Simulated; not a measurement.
Input (RI-MP2/def2-QZVPPD): A basis named .json is the Basis Set Exchange file of that set.

Input:
```yaml
crystal:
  periodic: [false, false, false]
  atoms:
    - {symbol: B, position_ang: [-0.00000000, -0.00000000, -0.61304571]}
    - {symbol: N, position_ang: [0.00000000, 0.00000000, 0.69245456]}
    - {symbol: H, position_ang: [-0.00000000, -0.00000000, -1.78195339]}
basis:
  gaussian:
    orbitals: def2-QZVPPD.json
    fitting: {mean_field: def2-universal-jkfit, correlation: def2-QZVPPD-RIFIT.json}
total_charge: 1
magnetization: {spin_polarized: true, initial_magnetization: 2}
correlation: {method: mp2, electrons: outside_noble_gas}
```

End of the output:

```
WARN dft: RAYON_NUM_THREADS=1 ignored (pool sized by the plan → 1); use --threads N
Functional definition: HF
integrals: 0.06 GiB planned
170 factors; integrals over basis functions are off by at most 1.4e0 eV
379 factors; integrals over basis functions are off by at most 5.3e-1 eV
mean field: 0.25 GiB planned
mean field evaluation 1: about -2156.8007 eV, gradient 1.9e1 eV
mean field evaluation 2: about -2158.1959 eV, gradient 5.8e0 eV
mean field evaluation 4: about -2158.3531 eV, gradient 1.9e-1 eV
mean field evaluation 8: about -2157.2088 eV, gradient 2.5e0 eV
mean field evaluation 16: about -2158.1582 eV, gradient 1.8e0 eV
mean field evaluation 32: about -2157.2635 eV, gradient 6.3e-1 eV
mean field -2158.35355414 eV, -79.3180301300 hartree, gradient 1.6e-6 eV, S^2 2.007570; 7 other end points of the search recorded, 0 dependent functions left out
2 core orbitals not correlated
reference -2158.35355414 eV, -79.3180301300 hartree; 5, 3 occupied and 152, 154 virtual orbitals, 379 factors
second order -5.32034480 eV of doubles, -0.00000000 eV of singles
Total energy: -2163.67389894 eV, -79.5135491951 hartree
```
